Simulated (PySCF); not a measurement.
A survey of 29Si NMR shifts

Computed data (PySCF): NMR shieldings at PBE0/pcSseg-1/GIAO, structure optimised with PBE0-D3(BJ)/def2-SVP. Relativity neglected, one computed conformer, equivalent nuclei averaged, gas phase.

Shieldings were converted by a linear fit to measured shifts: 29Si: δ = 280.74 − 0.836σ (rms 8.9 ppm, 83 shifts, 23.9 ppm with the 6 outliers that the fit left out vs TMS, solution or neat liquid). A few per cent of atoms miss by over 2 rms, more outside the fitted compound classes.

Question: Give the 29Si shifts of `CN(C)C(=O)[SiH](P)P`, `C[Si@@H]1CCC[SiH2]1`, `[SiH3][SiH2]C1CCC1`, `[SiH3]/C=C\[SiH2]O[SiH3]`, `C[SiH2][SiH2]C1CC1`, `C=CCN[SiH2][AsH2]`.

Answer: 
```
                                       compound                                              environment  δ (ppm)
                            CN(C)C(=O)[SiH](P)P                              silicon bonded to C, 2 P, H    -34.2
[CH3:1][Si@@H:2]1[CH2:3][CH2:4][CH2:5][SiH2:6]1  Si2: silicon bonded to 2 C, Si, H, in a 5-membered ring    -39.9
[CH3:1][Si@@H:2]1[CH2:3][CH2:4][CH2:5][SiH2:6]1  Si6: silicon bonded to C, Si, 2 H, in a 5-membered ring    -69.1
  [SiH3:1][SiH2:2][CH:3]1[CH2:4][CH2:5][CH2:6]1                        Si2: silicon bonded to C, Si, 2 H    -62.6
  [SiH3:1][SiH2:2][CH:3]1[CH2:4][CH2:5][CH2:6]1                           Si1: silicon bonded to Si, 3 H   -106.6
   [SiH3:1]/[CH:2]=[CH:3]\[SiH2:4][O:5][SiH3:6]                         Si4: silicon bonded to C, O, 2 H    -42.6
   [SiH3:1]/[CH:2]=[CH:3]\[SiH2:4][O:5][SiH3:6]                            Si6: silicon bonded to O, 3 H    -48.7
   [SiH3:1]/[CH:2]=[CH:3]\[SiH2:4][O:5][SiH3:6]                            Si1: silicon bonded to C, 3 H    -77.9
  [CH3:1][SiH2:2][SiH2:3][CH:4]1[CH2:5][CH2:6]1                        Si3: silicon bonded to C, Si, 2 H    -62.0
  [CH3:1][SiH2:2][SiH2:3][CH:4]1[CH2:5][CH2:6]1                        Si2: silicon bonded to C, Si, 2 H    -79.0
                              C=CCN[SiH2][AsH2]                             silicon bonded to As, N, 2 H    -34.7
```

Relativistic effects, spin–orbit coupling among them, are left out; they matter for the fourth-row atoms present and their neighbours.

Timing: 6 timed runs behind this (PBE0/pcSseg-1 NMR shielding; inputs of 16 to 19 atoms) needed 18 to 47 s of wall time each (median 24 s), on one thread of Arm Neoverse V2 (where recorded). Some hosts were shared with other jobs, which can slow a run.
